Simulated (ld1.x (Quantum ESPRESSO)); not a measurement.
**Logarithmic derivatives: silver (Ag), ultrasoft**

ld1.x (Quantum ESPRESSO) 7.5 input, shortened:

```
&input
   title='Ag', zed=47., rel=1, dft='PBE', iswitch=3,
   config='[Kr] 4d10 5s0.5 5p0.5'
 /
 &inputp
   pseudotype=3, tm=.true., lloc=-1, rcloc=2.80,
   nlcc=.true.,
   which_augfun='PSQ', rmatch_augfun_nc=.true.
 /
6
5S  1  0   0.50   0.00  1.95  2.50  0.0
5S  1  0   0.00   3.40  1.95  2.50  0.0
5P  2  1   0.50   0.00  3.35  3.80  0.0
5P  2  1   0.00   0.40  3.35  3.80  0.0
4D  3  2  10.00   0.00  0.85  1.15  0.0
4D  3  2   0.00   1.35  0.85  1.15  0.0
 &test
   configts(1)='4d10 5s0.5 5p0.5'
 /
```

The phase is arctan(r·u′/u) with u = r·R(r), unwrapped; energies in Ry, scanned from -3 to 5 Ry. A pole is an energy at which the radial function vanishes at the test radius. The pseudo phase is shifted by a multiple of π to meet the all-electron one at the reference energy, and phase errors are pseudo minus all-electron; the curves can meet again beyond the range given. Levels narrower than the energy grid can be missing from the lists of poles.

```tsv
channel	radius (bohr)	reference energy (Ry)	poles, all-electron	poles, pseudo	unbroken range about the reference energy with phases within 0.05 rad	phase error 1 Ry above the reference energy (rad)
s	4.08	-0.38	-0.09, 2.82	-0.09, 2.82	the whole range	-0.000
p	4.08	-0.09	0.52, 3.59	0.52, 3.00	below 1.6	-0.001
d	4.08	-0.63	-0.61, 1.65	-0.61, 1.65	the whole range	+0.000
```

Phases in the s channel:

| E (Ry) | all-electron | pseudo |
| --- | --- | --- |
| -3.00 | 1.420 | 1.420 |
| -2.76 | 1.413 | 1.413 |
| -2.52 | 1.404 | 1.404 |
| -2.28 | 1.393 | 1.393 |
| -2.04 | 1.380 | 1.380 |
| -1.80 | 1.364 | 1.364 |
| -1.56 | 1.342 | 1.342 |
| -1.32 | 1.310 | 1.310 |
| -1.08 | 1.259 | 1.259 |
| -0.84 | 1.152 | 1.152 |
| -0.60 | 0.753 | 0.753 |
| -0.36 | -1.101 | -1.101 |
| -0.12 | -1.547 | -1.547 |
| 0.12 | -1.681 | -1.681 |
| 0.36 | -1.776 | -1.776 |
| 0.60 | -1.891 | -1.892 |
| 0.84 | -2.104 | -2.105 |
| 1.08 | -2.715 | -2.718 |
| 1.32 | -3.865 | -3.868 |
| 1.56 | -4.329 | -4.330 |
| 1.80 | -4.497 | -4.497 |
| 2.04 | -4.582 | -4.582 |
| 2.28 | -4.636 | -4.636 |
| 2.52 | -4.674 | -4.674 |
| 2.76 | -4.705 | -4.705 |
| 3.00 | -4.732 | -4.732 |
| 3.24 | -4.758 | -4.758 |
| 3.48 | -4.784 | -4.784 |
| 3.72 | -4.815 | -4.815 |
| 3.96 | -4.855 | -4.855 |
| 4.20 | -4.912 | -4.913 |
| 4.44 | -5.014 | -5.016 |
| 4.68 | -5.256 | -5.264 |
| 4.92 | -6.141 | -6.187 |

Time and hardware: the run behind this needed 2.2 s of wall time on one thread (processor not recorded).
